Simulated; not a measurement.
Born–Oppenheimer molecular dynamics of BCl2FH2O (7 atoms, charge 0, multiplicity 1). It starts from a rough guess of a transition structure, not a stationary point.

These are results of an electronic-structure code, UKS PBE/6-31G, not measurements.

```json
{
 "ensemble": "NVE (velocity Verlet)",
 "time step": "0.5 fs",
 "steps asked": "150",
 "starting velocities drawn for": "300 K",
 "seed": "86667"
}
```

First frame:

```xyz
7
Properties=species:S:1:pos:R:3
B -0.613 0.056 -0.237
O 1.079 0.458 -0.069
Cl -0.837 -1.319 -1.264
Cl -1.601 1.455 -0.260
H 0.716 -0.035 1.048
F -0.372 -0.461 1.347
H 1.627 -0.154 -0.565
```

Problem. What does the run give?

Solution. The run went to its last step.

* steps done: 150
* time covered: 75 fs
* mean temperature over the second half: 949 K
* spread of the potential energy over the second half: 19.0 meV per atom
* mean potential energy of the second half above the start: -60.1 meV per atom

The conserved energy stayed within 0.63 meV per atom of its start (net change -0.4 meV per atom), so the integration is sound. The system heated up, since it started high on the potential surface and ran downhill. A run of 0.075 ps of so small a system gives no equilibrium averages. The orbitals stay closed-shell, which can raise the energy where a bond breaks towards radicals; this wasn't checked here. Limits of this set-up: no polarisation functions.

Problem. What happens to the structure?

Solution. The step under study would form B1–F6, O2–H5 and break B1–O2, H5–F6. These pairs go: B1–F6 1.68 → 1.27 Å, O2–H5 1.27 → 0.94 Å, B1–O2 1.75 → 2.31 Å, H5–F6 1.21 → 3.55 Å. In the last frame they stand as after the step (other bonds may differ from the relaxed reactants and products). It ends as BCl2F + H2O. Pairs count as bonded within 1.25 times the sum of covalent radii (0.12 Å more for H–H). The details hang on the random start.

Problem. How do temperature and energy run in time?

Solution. 
```tsv
time (fs)	T (K)	potential energy less start (eV)	conserved less start (meV/atom)
0.0	300	0.000	0.00
3.5	599	-0.194	-0.07
7.0	920	-0.401	0.07
10.5	1589	-0.836	-0.36
14.0	1554	-0.811	-0.10
17.5	1485	-0.765	0.22
21.0	1591	-0.836	-0.21
24.5	1767	-0.951	-0.41
28.0	1518	-0.788	-0.12
31.5	1186	-0.572	0.02
35.0	1421	-0.728	-0.47
38.5	1342	-0.675	-0.26
42.0	1064	-0.494	0.01
45.5	1028	-0.473	-0.43
49.0	1000	-0.455	-0.38
52.5	875	-0.371	0.04
56.0	970	-0.435	-0.22
59.5	1069	-0.500	-0.46
63.0	983	-0.442	-0.09
66.5	866	-0.366	-0.02
70.0	722	-0.274	-0.25
73.5	608	-0.201	-0.24
```

The run took 5.9 min on 1 thread of Intel(R) Xeon(R) Platinum 8488C (Sapphire Rapids), with other jobs on the host, peak memory 0.14 GiB.
